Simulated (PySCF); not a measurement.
Numbering as in the mapped SMILES `[CH3:1][CH:2]=[C:3]=[P:4][C:5]([CH3:6])([CH3:7])[CH3:8]` (H(Xn): hydrogen on atom n).

Averaged over atoms made equivalent by symmetry, fast rotation or ring inversion, one computed conformer, no solvent model, non-relativistic. NMR shieldings at PBE0/pcSseg-1/GIAO; geometry: GFN2-xTB; PySCF 2.14.0 with density-fitted response routines.

References, each an isolated molecule treated in the same way: 13C vs TMS.

Task: Do the 13C shifts follow the atomic charges (in e)? Tabulate both.

Result: 
| atoms | hybridisation | δ (ppm) | σ para (ppm) | Hirshfeld | IAO | Mulliken | ESP-fitted |
| --- | --- | --- | --- | --- | --- | --- | --- |
| C3 | sp | 265.3 | -345 | -0.08 | -0.27 | -0.26 | -0.11 |
| C2 | sp2 | 115.2 | -190 | -0.04 | -0.16 | -0.24 | +0.01 |
| C5 | sp3 | 39.1 | -104 | -0.01 | -0.09 | -0.75 | +0.83 |
| C6/C7/C8 | sp3 | 33.1 | -95 | -0.13 | -0.41 | -0.15 | -0.56 |
| C1 | sp3 | 20.2 | -81 | -0.11 | -0.42 | -0.23 | -0.28 |

Correlation coefficients of δ with charge over these carbons: Hirshfeld +0.12, IAO +0.19, Mulliken +0.20, ESP-fitted -0.04; with the paramagnetic shielding -1.00. With so few points, grouped by hybridisation, these coefficients are fragile. Charge is one influence among several: hybridisation and low-lying excitations act through the paramagnetic term.

Shifts are as computed. Against solution values, carbons near 30 ppm lie about +3 ppm off and those near 130 ppm about +5 ppm. Of 1211 compounds with measured shifts, 218 miss one by over three times the rms of a fit or turn the order of signals round; such compounds aren't used in these exercises.

Cost: the PBE0/pcSseg-1 NMR shielding run behind this (21 atoms in its input) took 40 s on one thread of Arm Neoverse V2, with a peak memory of 1 GiB. The host was shared, so the time is rough.
